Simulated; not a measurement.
The geometry has D2d symmetry (within 0.05 Å) and had no frequency check at the DFT level, so a distortion to lower symmetry isn't ruled out.

Species: Ge29H32(F)4 nanodot, groups spread as far apart as possible (charge 0, multiplicity 1).

Computed with PBE-D3(BJ)/def2-SVP. No frequencies were computed at this level.

Input:
```yaml
crystal:
  periodic: [false, false, false]
  atoms:
    - { symbol: Ge, position_ang: [0.000054, 0.000044, -0.00004] }
    - { symbol: Ge, position_ang: [-1.464076, -1.464071, 1.498278] }
    - { symbol: Ge, position_ang: [-1.464076, 1.464163, -1.498371] }
    - { symbol: Ge, position_ang: [1.464155, -1.4641, -1.498379] }
    - { symbol: Ge, position_ang: [1.464167, 1.46414, 1.498255] }
    - { symbol: Ge, position_ang: [-2.841847, -2.841824, -0.117659] }
    - { symbol: Ge, position_ang: [-2.870861, -0.029817, -2.905386] }
    - { symbol: Ge, position_ang: [-2.870898, 0.029911, 2.905433] }
    - { symbol: Ge, position_ang: [-2.841802, 2.841855, 0.117675] }
    - { symbol: Ge, position_ang: [-0.029857, -2.870855, -2.905384] }
    - { symbol: Ge, position_ang: [0.029909, -2.870919, 2.905436] }
    - { symbol: Ge, position_ang: [0.03015, 2.871005, -2.905548] }
    - { symbol: Ge, position_ang: [-0.029825, 2.870898, 2.90538] }
    - { symbol: Ge, position_ang: [2.841833, -2.84184, 0.117674] }
    - { symbol: Ge, position_ang: [2.870999, 0.03013, -2.905546] }
    - { symbol: Ge, position_ang: [2.870919, -0.029883, 2.905385] }
    - { symbol: Ge, position_ang: [2.841956, 2.841919, -0.117806] }
    - { symbol: Ge, position_ang: [-4.313796, -1.503802, -1.608532] }
    - { symbol: Ge, position_ang: [-4.313742, 1.503892, 1.608463] }
    - { symbol: Ge, position_ang: [-1.503842, -4.313783, -1.608543] }
    - { symbol: Ge, position_ang: [-1.537962, -1.537961, -4.273116] }
    - { symbol: Ge, position_ang: [-1.537889, 1.537957, 4.27306] }
    - { symbol: Ge, position_ang: [-1.503827, 4.313797, 1.608466] }
    - { symbol: Ge, position_ang: [1.503846, -4.313754, 1.608438] }
    - { symbol: Ge, position_ang: [1.537936, -1.5379, 4.273042] }
    - { symbol: Ge, position_ang: [1.537778, 1.537747, -4.272944] }
    - { symbol: Ge, position_ang: [1.503706, 4.313656, -1.608434] }
    - { symbol: Ge, position_ang: [4.313778, -1.503872, 1.608441] }
    - { symbol: Ge, position_ang: [4.313674, 1.503655, -1.608445] }
    - { symbol: H, position_ang: [-3.733518, 0.834163, -3.830891] }
    - { symbol: H, position_ang: [-3.733479, -0.834168, 3.830915] }
    - { symbol: H, position_ang: [0.834113, -3.733515, -3.830896] }
    - { symbol: H, position_ang: [-0.834214, -3.733471, 3.830905] }
    - { symbol: H, position_ang: [-0.834307, 3.733436, -3.830808] }
    - { symbol: H, position_ang: [0.834207, 3.733492, 3.830899] }
    - { symbol: H, position_ang: [3.733417, -0.834335, -3.830813] }
    - { symbol: H, position_ang: [3.733501, 0.834174, 3.83089] }
    - { symbol: H, position_ang: [-5.031985, -2.435413, -2.580899] }
    - { symbol: H, position_ang: [-5.48039, -0.792918, -0.936862] }
    - { symbol: H, position_ang: [-5.480427, 0.792942, 0.93695] }
    - { symbol: H, position_ang: [-5.031915, 2.435378, 2.580971] }
    - { symbol: H, position_ang: [-2.435477, -5.031955, -2.580901] }
    - { symbol: H, position_ang: [-0.792982, -5.480382, -0.936861] }
    - { symbol: H, position_ang: [-2.489915, -2.489868, -4.983082] }
    - { symbol: H, position_ang: [-0.852807, -0.852775, -5.440108] }
    - { symbol: H, position_ang: [-2.489824, 2.489819, 4.983093] }
    - { symbol: H, position_ang: [-0.852777, 0.852808, 5.440158] }
    - { symbol: H, position_ang: [-2.43535, 5.031965, 2.580944] }
    - { symbol: H, position_ang: [-0.792876, 5.48044, 0.936909] }
    - { symbol: H, position_ang: [0.792884, -5.480452, 0.936942] }
    - { symbol: H, position_ang: [2.435318, -5.031936, 2.580956] }
    - { symbol: H, position_ang: [0.852811, -0.852797, 5.440176] }
    - { symbol: H, position_ang: [2.489789, -2.489846, 4.983073] }
    - { symbol: H, position_ang: [0.85279, 0.852804, -5.440425] }
    - { symbol: H, position_ang: [2.48968, 2.489674, -4.982969] }
    - { symbol: H, position_ang: [0.793022, 5.480614, -0.936896] }
    - { symbol: H, position_ang: [2.4353, 5.031838, -2.580836] }
    - { symbol: H, position_ang: [5.031935, -2.435395, 2.580929] }
    - { symbol: H, position_ang: [5.480449, -0.792933, 0.936902] }
    - { symbol: H, position_ang: [5.480623, 0.792971, -0.936895] }
    - { symbol: H, position_ang: [5.031858, 2.435259, -2.580838] }
    - { symbol: F, position_ang: [-3.90084, -3.900798, 0.936829] }
    - { symbol: F, position_ang: [3.900846, 3.900806, 0.936872] }
    - { symbol: F, position_ang: [-3.900805, 3.900829, -0.936801] }
    - { symbol: F, position_ang: [3.900787, -3.900844, -0.936822] }
basis:
  gaussian: { orbitals: def2-svp }
hamiltonian:
  xc: pbe
  dispersion: d3bj
relax:
  max_steps: 150
  f_tol: 0.02
scf:
  lower_state_search: "off"
```

Output:

```
Functional definition: PBE
these checks for a lower state are left out or cut short: stability, starts, cluster_reference, orbital_swaps, neighbouring_geometries, increment
12627 factors; their error is unknown
mean field evaluation 1: about -1649948.3063 eV, gradient 1.2e2 eV
mean field evaluation 2: about -1649721.5390 eV, gradient 3.8e2 eV
mean field evaluation 4: about -1649962.7366 eV, gradient 4.3e1 eV
mean field evaluation 8: about -1649967.9047 eV, gradient 2.6e0 eV
mean field evaluation 16: about -1649966.9001 eV, gradient 3.8e-2 eV
mean field -1649966.90011626 eV, -60635.1651915391 hartree, gradient 2.5e-6 eV, S^2 0.000000; 0 other end points of the search recorded, 0 dependent functions left out
reference -1649966.90022596 eV, -60635.1651955706 hartree; 498, 498 occupied and 646, 646 virtual orbitals, 12627 factors
relax step   1: F+E_penalty+E_count = -1649971.65468011 eV  Δ(F+E_penalty+E_count) = +0.000e0 eV  max|allowed force component| = 7.297e-1 eV/Å  Δτ_max = 0.0000 Å  (25 SCF iters, accepted)
these checks for a lower state are left out or cut short: stability, starts, cluster_reference, orbital_swaps, neighbouring_geometries, increment
12627 factors; their error is unknown
mean field evaluation 32: about -1649967.5941 eV, gradient 7.6e-1 eV
mean field -1649967.60037907 eV, -60635.1909257229 hartree, gradient 5.1e-6 eV, S^2 0.000000; 0 other end points of the search recorded, 0 dependent functions left out
reference -1649967.60048643 eV, -60635.1909296681 hartree; 498, 498 occupied and 646, 646 virtual orbitals, 12627 factors
relax step   2: F+E_penalty+E_count = -1649972.49221367 eV  Δ(F+E_penalty+E_count) = -8.375e-1 eV  max|allowed force component| = 3.604e-1 eV/Å  Δτ_max = 0.1921 Å  (22 SCF iters, accepted)
these checks for a lower state are left out or cut short: stability, starts, cluster_reference, orbital_swaps, neighbouring_geometries, increment
12627 factors; their error is unknown
mean field -1649967.66591729 eV, -60635.1933342079 hartree, gradient 2.8e-6 eV, S^2 0.000000; 0 other end points of the search recorded, 0 dependent functions left out
reference -1649967.66602340 eV, -60635.1933381074 hartree; 498, 498 occupied and 646, 646 virtual orbitals, 12627 factors
relax step   3: F+E_penalty+E_count = -1649972.56765886 eV  Δ(F+E_penalty+E_count) = -7.545e-2 eV  max|allowed force component| = 3.480e-1 eV/Å  Δτ_max = 0.1791 Å  (21 SCF iters, accepted)
these checks for a lower state are left out or cut short: stability, starts, cluster_reference, orbital_swaps, neighbouring_geometries, increment
12627 factors; their error is unknown
mean field -1649967.68709401 eV, -60635.1941124380 hartree, gradient 1.7e-6 eV, S^2 0.000000; 0 other end points of the search recorded, 0 dependent functions left out
reference -1649967.68720021 eV, -60635.1941163409 hartree; 498, 498 occupied and 646, 646 virtual orbitals, 12627 factors
relax step   4: F+E_penalty+E_count = -1649972.58711611 eV  Δ(F+E_penalty+E_count) = -1.946e-2 eV  max|allowed force component| = 2.056e-1 eV/Å  Δτ_max = 0.0663 Å  (21 SCF iters, accepted)
these checks for a lower state are left out or cut short: stability, starts, cluster_reference, orbital_swaps, neighbouring_geometries, increment
12627 factors; their error is unknown
mean field -1649967.69533878 eV, -60635.1944154277 hartree, gradient 1.0e-6 eV, S^2 0.000000; 0 other end points of the search recorded, 0 dependent functions left out
reference -1649967.69544486 eV, -60635.1944193261 hartree; 498, 498 occupied and 646, 646 virtual orbitals, 12627 factors
relax step   5: F+E_penalty+E_count = -1649972.60031071 eV  Δ(F+E_penalty+E_count) = -1.319e-2 eV  max|allowed force component| = 1.502e-2 eV/Å  Δτ_max = 0.0167 Å  (23 SCF iters, accepted)
Total energy: -1649972.60041679 eV, -60635.3746737199 hartree
Atom 0 at    -0.000046    -0.000038     0.000017 Å, force    -0.000012    -0.000010    -0.000299 eV/Å
Atom 1 at    -1.418838    -1.418825     1.430886 Å, force     0.005489     0.005466     0.002628 eV/Å
Atom 2 at    -1.418803     1.418786    -1.430851 Å, force     0.005402    -0.005344    -0.002576 eV/Å
Atom 3 at     1.418762    -1.418806    -1.430853 Å, force    -0.005294     0.005383    -0.002625 eV/Å
Atom 4 at     1.418759     1.418745     1.430845 Å, force    -0.005100    -0.005093     0.003188 eV/Å
Atom 5 at    -2.804436    -2.804391    -0.062242 Å, force    -0.014282    -0.014249     0.014647 eV/Å
Atom 6 at    -2.840891    -0.001777    -2.847408 Å, force     0.005216    -0.007325    -0.003586 eV/Å
Atom 7 at    -2.840908     0.001774     2.847411 Å, force     0.005139     0.007345     0.003591 eV/Å
Atom 8 at    -2.804369     2.804398     0.062266 Å, force    -0.014253     0.014324    -0.014692 eV/Å
Atom 9 at    -0.001807    -2.840907    -2.847385 Å, force    -0.007342     0.005220    -0.003602 eV/Å
Atom 10 at     0.001758    -2.840888     2.847429 Å, force     0.007336     0.005108     0.003577 eV/Å
Atom 11 at     0.001793     2.840891    -2.847349 Å, force     0.007333    -0.004880    -0.003622 eV/Å
Atom 12 at    -0.001770     2.840848     2.847415 Å, force    -0.007452    -0.005160     0.003614 eV/Å
Atom 13 at     2.804351    -2.804408     0.062251 Å, force     0.014345    -0.014355    -0.014594 eV/Å
Atom 14 at     2.840859     0.001778    -2.847381 Å, force    -0.004881     0.007332    -0.003608 eV/Å
Atom 15 at     2.840876    -0.001798     2.847379 Å, force    -0.005134    -0.007462     0.003630 eV/Å
Atom 16 at     2.804381     2.804340    -0.062224 Å, force     0.015022     0.014983     0.013488 eV/Å
Atom 17 at    -4.277687    -1.503268    -1.538457 Å, force    -0.000588    -0.008062    -0.005788 eV/Å
Atom 18 at    -4.277662     1.503302     1.538466 Å, force    -0.000559     0.008097     0.005767 eV/Å
Atom 19 at    -1.503321    -4.277671    -1.538439 Å, force    -0.008073    -0.000588    -0.005799 eV/Å
Atom 20 at    -1.523838    -1.523840    -4.251663 Å, force    -0.001307    -0.001319    -0.004909 eV/Å
Atom 21 at    -1.523828     1.523802     4.251679 Å, force    -0.001339     0.001303     0.004896 eV/Å
Atom 22 at    -1.503254     4.277660     1.538477 Å, force    -0.008088     0.000537     0.005761 eV/Å
Atom 23 at     1.503257    -4.277678     1.538477 Å, force     0.008073    -0.000514     0.005758 eV/Å
Atom 24 at     1.523821    -1.523825     4.251671 Å, force     0.001319    -0.001326     0.004893 eV/Å
Atom 25 at     1.523815     1.523836    -4.251641 Å, force     0.001323     0.001342    -0.004890 eV/Å
Atom 26 at     1.503319     4.277685    -1.538428 Å, force     0.007933     0.000107    -0.005827 eV/Å
Atom 27 at     4.277653    -1.503306     1.538440 Å, force     0.000498    -0.008086     0.005775 eV/Å
Atom 28 at     4.277691     1.503274    -1.538458 Å, force     0.000106     0.007923    -0.005814 eV/Å
Atom 29 at    -3.723750     0.915305    -3.747859 Å, force    -0.004604     0.004574    -0.002719 eV/Å
Atom 30 at    -3.723790    -0.915279     3.747867 Å, force    -0.004599    -0.004593     0.002754 eV/Å
Atom 31 at     0.915251    -3.723775    -3.747851 Å, force     0.004594    -0.004603    -0.002717 eV/Å
Atom 32 at    -0.915316    -3.723763     3.747871 Å, force    -0.004585    -0.004589     0.002766 eV/Å
Atom 33 at    -0.915263     3.723787    -3.747789 Å, force    -0.004677     0.004509    -0.002804 eV/Å
Atom 34 at     0.915309     3.723713     3.747858 Å, force     0.004642     0.004598     0.002775 eV/Å
Atom 35 at     3.723741    -0.915301    -3.747812 Å, force     0.004506    -0.004664    -0.002808 eV/Å
Atom 36 at     3.723757     0.915255     3.747831 Å, force     0.004592     0.004665     0.002779 eV/Å
Atom 37 at    -4.948149    -2.495685    -2.534783 Å, force    -0.002350    -0.003463     0.003054 eV/Å
Atom 38 at    -5.391118    -0.754653    -0.761399 Å, force     0.000482     0.002245     0.002167 eV/Å
Atom 39 at    -5.391108     0.754716     0.761408 Å, force     0.000473    -0.002263    -0.002161 eV/Å
Atom 40 at    -4.948061     2.495703     2.534848 Å, force    -0.002353     0.003459    -0.003026 eV/Å
Atom 41 at    -2.495707    -4.948087    -2.534825 Å, force    -0.003471    -0.002343     0.003058 eV/Å
Atom 42 at    -0.754723    -5.391102    -0.761373 Å, force     0.002254     0.000468     0.002170 eV/Å
Atom 43 at    -2.521346    -2.521296    -4.917056 Å, force     0.006139     0.006130    -0.000757 eV/Å
Atom 44 at    -0.769142    -0.769158    -5.378902 Å, force    -0.001830    -0.001823     0.002712 eV/Å
Atom 45 at    -2.521288     2.521306     4.917071 Å, force     0.006136    -0.006136     0.000767 eV/Å
Atom 46 at    -0.769142     0.769102     5.378911 Å, force    -0.001823     0.001829    -0.002681 eV/Å
Atom 47 at    -2.495673     4.948136     2.534791 Å, force    -0.003439     0.002331    -0.003038 eV/Å
Atom 48 at    -0.754622     5.391082     0.761421 Å, force     0.002245    -0.000488    -0.002170 eV/Å
Atom 49 at     0.754651    -5.391125     0.761431 Å, force    -0.002254     0.000491    -0.002160 eV/Å
Atom 50 at     2.495692    -4.948123     2.534794 Å, force     0.003451    -0.002350    -0.003028 eV/Å
Atom 51 at     0.769141    -0.769123     5.378905 Å, force     0.001820    -0.001829    -0.002677 eV/Å
Atom 52 at     2.521279    -2.521335     4.917058 Å, force    -0.006129     0.006146     0.000768 eV/Å
Atom 53 at     0.769118     0.769159    -5.378881 Å, force     0.001815     0.001807     0.002667 eV/Å
Atom 54 at     2.521324     2.521299    -4.917024 Å, force    -0.006157    -0.006150    -0.000760 eV/Å
Atom 55 at     0.754743     5.391148    -0.761383 Å, force    -0.002274    -0.000512     0.002177 eV/Å
Atom 56 at     2.495702     4.948085    -2.534831 Å, force     0.003476     0.002250     0.003115 eV/Å
Atom 57 at     4.948082    -2.495696     2.534813 Å, force     0.002319    -0.003448    -0.003046 eV/Å
Atom 58 at     5.391075    -0.754694     0.761375 Å, force    -0.000477     0.002256    -0.002173 eV/Å
Atom 59 at     5.391154     0.754675    -0.761427 Å, force    -0.000526    -0.002263     0.002176 eV/Å
Atom 60 at     4.948138     2.495690    -2.534798 Å, force     0.002251     0.003466     0.003113 eV/Å
Atom 61 at    -3.820119    -3.820089     1.001274 Å, force     0.013928     0.013920    -0.014351 eV/Å
Atom 62 at     3.820465     3.820427     1.000536 Å, force    -0.014323    -0.014309    -0.013520 eV/Å
Atom 63 at    -3.820059     3.820124    -1.001220 Å, force     0.013898    -0.013962     0.014332 eV/Å
Atom 64 at     3.820115    -3.820122    -1.001175 Å, force    -0.013981     0.013945     0.014261 eV/Å
Dipole moment:    -0.000239    -0.000201     0.000200 e Å
Checks for a lower state left out: stability, starts, cluster_reference, orbital_swaps, neighbouring_geometries, increment
```

Cost: around 50 core-minutes (rough).
